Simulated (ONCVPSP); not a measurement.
## LDA (Perdew-Wang 92) ONCV dataset for Ra, fully relativistic all-electron reference.

* Element: Ra (Z = 88)
* Generator: ONCVPSP 4.0.1
* Type: optimised norm-conserving Vanderbilt (ONCV)
* Functional: LDA (Perdew-Wang 92)
* Relativity: fully relativistic
* Frozen core: [Xe] 4f14 5d10
* Valence charge: 10
* Reference configuration: 6s2 6p6 7s2
* Partial waves: 6s+7s: rc 2.50 bohr, ncon 4, nbas 9, qcut 4.2 1/bohr, 3 projectors, debl 1.2 Ha; 6p: rc 3.15 bohr, ncon 4, nbas 9, qcut 4.6 1/bohr, 2 projectors, debl 2.5 Ha; d scattering state at 0.18 Ha: rc 2.95 bohr, ncon 4, nbas 7, qcut 3.6 1/bohr, 2 projectors, debl 1.1 Ha
* Local potential: polynomial inside 1.80 bohr (lpopt 5, dvloc0 0 Ha)
* Core correction: none

Open shells are filled in proportion to 2j + 1.

In the d channel the program set the typed energies aside and used 0.050, 1.150 Ha (j = l + 1/2; the other j can differ).

All-electron outer shells of the reference configuration (LDA (PZ), scalar-relativistic, ld1.x):

| shell | level (eV) | outermost node (bohr) | outermost maximum (bohr) |
| --- | --- | --- | --- |
| 6s | -35.18 | 0.86 | 1.51 |
| 6p | -16.70 | 0.98 | 1.84 |
| 7s | -3.42 | 1.99 | 4.00 |

What the tests gave:

```json
{
  "Cutoffs needed": "6.8 Ha and 8.6 Ha (the cutoffs (Ha) at which the residual kinetic energy of the hardest occupied pseudo-wave falls to 1 and 0.1 mHa per electron)",
  "Ghost test": "no bound ghost flagged; GHOST(+) flagged for s at 86.4 eV, p3/2 at 90.2 eV",
  "Largest excitation error": "-18 meV (all-electron minus pseudo) for 6s2 6p5 7s2, out of 4 test configurations"
}
```

Generation and tests took about 6.4 s on one core of a shared server CPU.
